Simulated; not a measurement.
CH$_{3}$AlBF$_{2}$NO. The species carries charge 0 and has multiplicity 1. The bonds changed during the relaxation, so this is another structure than the one it started from. The geometry is a stationary point of PBE0-D4/def2-TZVP. It is one conformer, not always the lowest.

```xyz
10

O     0.971    0.653    1.910
C     0.486    0.294    0.782
Al    0.753    0.349   -1.263
F     0.487    1.879   -1.866
N    -0.867   -0.585   -0.865
B    -0.863   -0.502    0.511
F    -1.717   -0.954    1.439
H     0.408    0.384    2.661
H     1.934   -0.484   -1.905
H    -1.594   -1.032   -1.405
```

Question: What is the dipole moment at PBE/def2-TZVPP? (Best estimate.)

Answer: the program gave: 4.37 D, with components (-1.33, -1.70, 3.80) D in this frame, pointing from negative to positive charge.

Question: And with r2SCAN, B3LYP, ωB97M-V? (Estimate.)

Answer: The calculation gave: r2SCAN 4.44 D, B3LYP 4.40 D, ωB97M-V 4.49 D.

Question: Give the Mulliken charges with PBE, ωB97M-V, B3LYP in def2-TZVPP. (Estimate.)

Answer: Computed: 
```
atom    PBE  ωB97M-V  B3LYP
  O1  -0.10    -0.13  -0.14
  C2  -0.01     0.03   0.02
 Al3   0.42     0.49   0.53
  F4  -0.35    -0.38  -0.39
  N5  -0.17    -0.21  -0.23
  B6   0.22     0.28   0.30
  F7  -0.23    -0.27  -0.27
  H8   0.23     0.23   0.23
  H9  -0.16    -0.15  -0.18
 H10   0.14     0.10   0.13
```

B3LYP here is the variant with VWN-RPA as its local correlation; programs differ in this.

Wall times of runs on this molecule (10 atoms): PBE0-D4/def2-TZVPP single point, 2 s; B97M-V/def2-TZVPP single point, 4.8 s; wB97M-V/def2-TZVPP single point, 7 s; PBE0-D4/def2-TZVP relaxation, 23 s; PBE0-D4/def2-TZVP vibrational analysis, 93 s. They ran on 4 threads of AMD EPYC 9R45. The hosts were shared with other jobs. The program was a development build.
